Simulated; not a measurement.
Isomers of CH$_{8}$GaNSi, relaxed with PBE0-D4/def2-TZVP; electronic energies, one conformer each and not always the lowest. Functionals use def2-TZVPP; CBS adds triple-zeta CCSD(T) − MP2 to the MP2 limit of def2-TZVPP and def2-QZVPP.

Outer-core shells of Ga are correlated without core-valence functions. Scalar relativity is left out up to krypton. Spin–orbit coupling is left out.

Question: Order them by energy at frozen-core CCSD(T)/CBS, lowest first. (Estimate.)
A. `CN[SiH2][GaH2]`
B. `C[N]([SiH3])[GaH2]`
C. `C[SiH](N)[GaH2]`
D. `[SiH3]C[NH][GaH2]`

Answer: C (0.0 kJ/mol), B (24.3 kJ/mol), A (81.5 kJ/mol), D (89.1 kJ/mol).

Question: How do MP2/CBS(def2), B3LYP-D4, r2SCAN-D4, HF/CBS(def2) place them (kJ/mol, against `C[SiH](N)[GaH2]`)? (Best estimate.)

Answer: Computed: 
```
              isomer  MP2/CBS(def2)  B3LYP-D4  r2SCAN-D4  HF/CBS(def2)
`C[N]([SiH3])[GaH2]`           20.9      27.3       32.9          19.8
 `[SiH3]C[NH][GaH2]`           89.2      89.0       93.4          90.9
    `CN[SiH2][GaH2]`           86.2      77.0       82.6          70.5
```

B3LYP here is the variant with VWN-RPA as its local correlation; programs differ in this.

Wall times of runs on species here: CCSD(T)/def2-TZVPP single point (4 runs), 4.3 s to 3.9 min each. They ran on 2 to 4 threads of various AMD EPYC and Arm Neoverse processors, plus one NVIDIA H100 GPU for one of the runs. Shared hosts and GPUs; development build.
